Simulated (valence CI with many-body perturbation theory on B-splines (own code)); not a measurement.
Results of a calculation; reference values are marked as such.
**Sensitivity of CI+MBPT for Ra5+**

Level of theory: configuration interaction combined with many-body perturbation theory (CI+MBPT): five valence electrons over a frozen Dirac-Fock core [Xe] 4f14 5d10, a basis of 6 s, 6 p, 5 d, 3 f, 1 g functions for each j, with the one-electron correlation potential Σ1, the two-electron term Σ2, the three-electron term Σ3, Breit, model QED; selected CI, second order for the rest, scaled by the run's own slope (own B-spline code, finite nucleus).

Against measured spectra of neutral and singly charged lanthanides and actinides this method errs by a few hundred cm⁻¹ within a configuration and by up to about 5,000 between configurations. No measured spectrum was set against this ion. As an estimate, levels hold to about 250 cm⁻¹ or 0.2 % of their energy and the worst to 1 %, as in measured heavy ions of charge 2 to 7; those with d or f electrons hold less well. Not all symmetries were solved, so the list stops early. Among the levels kept, up to 540 cm⁻¹ of a level comes from second order outside the variational space, and about a tenth of that is noise between levels of different J, which matters for small intervals.

The reference run has the lowest level (6s^2 6p1/2^2 6p3/2) J=3/2 and an ionisation energy of 64.9311 eV. Its largest variational space holds 10000 state functions.

Levels are named by their leading jj configuration (3d3/2^4 stands for four electrons in 3d with j = 3/2), which in mixed levels can hold well under half, so a name can repeat and another be missing.

Changed runs:
A. Breit term on → off
B. screening of Σ1 on → off
C. Breit term on → off; QED terms on → off; highest l in the core sums 6 → 4
D. logarithmic knot step 0.27 → 1.1 (bad on purpose)

Excitation energies of the reference run in cm⁻¹, and shifts in cm⁻¹:

| Level | Reference | A | B | C | D |
| --- | --- | --- | --- | --- | --- |
| (6s^2 6p1/2 6p3/2^2) J=3/2 | 47120 | +578 | +606 | +1174 | +37513 |
| (6s^2 6p1/2 6p3/2^2) J=5/2 | 55084 | +591 | +647 | +1167 |  |
| (6s^2 6p1/2 6p3/2^2) J=1/2 | 66877 | +587 | +677 | +1178 | +35516 |
| (6s^2 6p3/2^3) J=3/2 | 115355 | +1181 | +1300 | +2371 |  |
| (5f5/2 6s^2 6p1/2^2) J=5/2 | 151305 | +739 | +1914 | -2494 |  |
| (5f7/2 6s^2 6p1/2^2) J=7/2 | 157339 | +845 | +2071 | -2271 | -72362 |
| (6s^2 6p1/2^2 6d3/2) J=3/2 | 160653 | +213 | +1740 | +1238 | -46418 |
| (6s 6p1/2^2 6p3/2^2) J=5/2 | 163497 | +280 | +1657 | +1446 |  |
| (6s^2 6p1/2^2 6d5/2) J=5/2 | 179246 | +318 | +1796 | +1406 |  |
| (6s 6p1/2^2 6p3/2^2) J=1/2 | 187674 | +336 | +1769 | +1570 | -23665 |
| (6s 6p1/2^2 6p3/2^2) J=3/2 | 188762 | +403 | +1829 | +1687 | -23545 |
| (5f5/2 6s^2 6p1/2 6p3/2) J=7/2 | 195526 | +1320 | +2539 | -1290 | -37321 |
| Ionisation energy (eV) | 64.9311 | +0.0250 | +0.3324 | +0.2483 | -4.5938 |

A blank means that the level has no clear partner in that run.

Run times: 5 timed runs behind this took 2.4 to 3.4 min of wall time each (median 3.1 min), on one thread of Intel Xeon Platinum 8259CL (Skylake/Cascade Lake). The hosts were shared with other jobs.
